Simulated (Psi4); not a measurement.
C3H6NO (SMILES [CH2]N(C)C=O), doublet, geometry from GFN2-xTB.

Psi4 was given this input:
```
memory 2 GB

molecule {
0 2
  C    -0.57340588   -1.04248401   -0.84747629
  N     0.22580332   -0.27232099   -0.07484776
  C     1.57408486   -0.72022017    0.18317111
  C    -0.22793319    0.90634106    0.45338122
  O    -1.34568634    1.34977580    0.28262936
  H    -0.19354223   -1.95873990   -1.24751590
  H    -1.57037703   -0.70052078   -1.03182152
  H     1.56102399   -1.68796428    0.68836733
  H     2.08952465    0.00057103    0.81554840
  H     2.12384536   -0.82477924   -0.75424729
  H     0.53791799    1.41765245    1.05811220
}

set basis sto-3g
set reference uks

energy('bhhlyp')
print_variables()
```

Problem. What does this run give for the number of basis functions, <S^2>, nuclear repulsion energy, total energy?

Solution. 
| Property | Result |
|---|---|
| number of basis functions | 31 |
| <S^2> | 0.779 |
| nuclear repulsion energy | 174.4209 Eh |
| total energy | -244.4962 Eh |

These values belong to the state on which the SCF converged, which isn't shown to be the lowest.

Problem. Roughly what does it cost on one core?

Solution. around 13 core-seconds (rough).
